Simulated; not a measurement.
One group Y is varied and pulled off as a radical: Y-Ge(OH)3. Isolated molecules, 0 K electronic values unless said otherwise. Each species was relaxed from one start; no search for lower structures was made at this level. Strings in code marks are SMILES.

The HOMO from two functionals at the same geometries (B3LYP-D3(BJ)/def2-SVP), both: PBE-D3(BJ)/def2-TZVP and B3LYP-D3(BJ)/def2-TZVP. B3LYP has the VWN-RPA correlation part, as in Gaussian.

| species | B3LYP-D3(BJ)/def2-TZVP (eV) |
|---|---|
| Y = isopropyl (`C[CH](C)[Ge]([OH])([OH])[OH]`) | -7.76 |
| Y = tert-butyl (`[OH][Ge]([OH])([C](C)(C)C)[OH]`) | -7.58 |
| Y = allyl (`C=C[CH2][Ge]([OH])([OH])[OH]`) | -7.08 |
| Y = trifluoromethyl | -8.83 |

Q: What does PBE-D3(BJ)/def2-TZVP give for each?

A: 
- Y = isopropyl (`C[CH](C)[Ge]([OH])([OH])[OH]`): -6.55
- Y = tert-butyl (`[OH][Ge]([OH])([C](C)(C)C)[OH]`): -6.42
- Y = allyl (`C=C[CH2][Ge]([OH])([OH])[OH]`): -6.17
- Y = trifluoromethyl: -7.38
Over these rows, drawn at random from the members with no instability flagged (it was tested for open shells, ions and some series alone), PBE minus B3LYP-D3(BJ): mean +1.18 eV, from +0.91 eV to +1.45 eV.
